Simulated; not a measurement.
Reactions of CH4AlCl, SMILES `[AlH2][CH2]Cl`.

Program: an electronic-structure code. Geometries: PBE0-D4/def2-TZVP. ΔE: electronic, gas phase. CBS: MP2 limit from def2 TZ/QZ plus the TZ coupled-cluster correction, frozen cores. This one scheme is used for every species, atoms too. Functionals use def2-TZVPP. No spin–orbit coupling; open shells (•) take unrestricted orbitals. Spin–orbit coupling would lower the free atoms: a little for Al, C, Cl. Elements past krypton have def2 core potentials. Bonds to Se, Sn are less sure, by a few kJ/mol each and by 10 to 20 or more in all where they break to atoms, as the def2 sets lack core-valence functions. Scalar relativity is left out up to krypton. Each species was taken in one conformer, which may not be the lowest. Close contacts that the SMILES don't draw, and that count in the energies: Cl···Al 2.55 Å in `C[O][AlH][CH2]Cl`.

| reaction | CCSD(T)/CBS(def2) (kcal/mol) |
| --- | --- |
| `[AlH2][CH2]Cl` + `C=C[SiH3]` → `C=C([SiH3])CCl` + `[AlH3]` | ? |
| `[AlH2][CH2]Cl` → Al• + C• + Cl• + 4 H• | 494.3 |
| `[AlH2][CH2]Cl` → `[AlH2][Cl]` + `[CH2]` (triplet) | 55.1 |
| `[AlH2][CH2]Cl` + `COC(F)CCl` → `C[O][AlH][CH2]Cl` + `FCCCl` | -42.3 |
| `[AlH2][CH2]Cl` + `NCS` → `NC[S][AlH2]` + `CCl` | ? |
| `[AlH2][CH2]Cl` + `[CH3][SnH3]` → `[CH3][SnH2][AlH2]` + `CCl` | -12.5 |
| `[AlH2][CH2]Cl` + `C[SeH]` → `C[Se][AlH2]` + `CCl` | -32.4 |
| `[AlH2][CH2]Cl` + `N[SiH2]N` → `N[SiH2]N[CH2][AlH2]` + HCl | ? |
| `[AlH2][CH2]Cl` + `OC[SiH](F)F` → `F[SiH](F)C[O][AlH2]` + `CCl` | -36.4 |
| `[AlH2][CH2]Cl` + `N[SiH3]` → `N[SiH2]CCl` + `[AlH3]` | -1.7 |

Task: Fill in the missing values. (An estimate is asked.)

Result: Computed: `[AlH2][CH2]Cl` + `C=C[SiH3]` → `C=C([SiH3])CCl` + `[AlH3]`: +5.1 kcal/mol; `[AlH2][CH2]Cl` + `NCS` → `NC[S][AlH2]` + `CCl`: -30.5 kcal/mol; `[AlH2][CH2]Cl` + `N[SiH2]N` → `N[SiH2]N[CH2][AlH2]` + HCl: +6.2 kcal/mol.

Largest T1 diagnostic: 0.018, for Al•.

Wall-clock times of runs on species here (2 to 14 atoms): PBE0-D4/def2-TZVPP single point (23 runs), 0.2 to 4.5 s each on 2 to 4 threads; PBE0-D4/def2-TZVP relaxation (23 runs), 0.65 s to 2.5 min each on 2 to 4 threads; CCSD(T)/def2-TZVPP single point (23 runs), 0.25 s to 6.1 min each on 2 to 4 threads, plus one NVIDIA H100 GPU for 3 of the runs; PBE0-D4/def2-TZVP vibrational analysis (16 runs), 1.5 s to 3.1 min each on 2 to 4 threads. They ran on various AMD EPYC, Arm Neoverse and Intel Xeon processors (where recorded). Some hosts and some GPUs were shared with other jobs. The program was a development build.
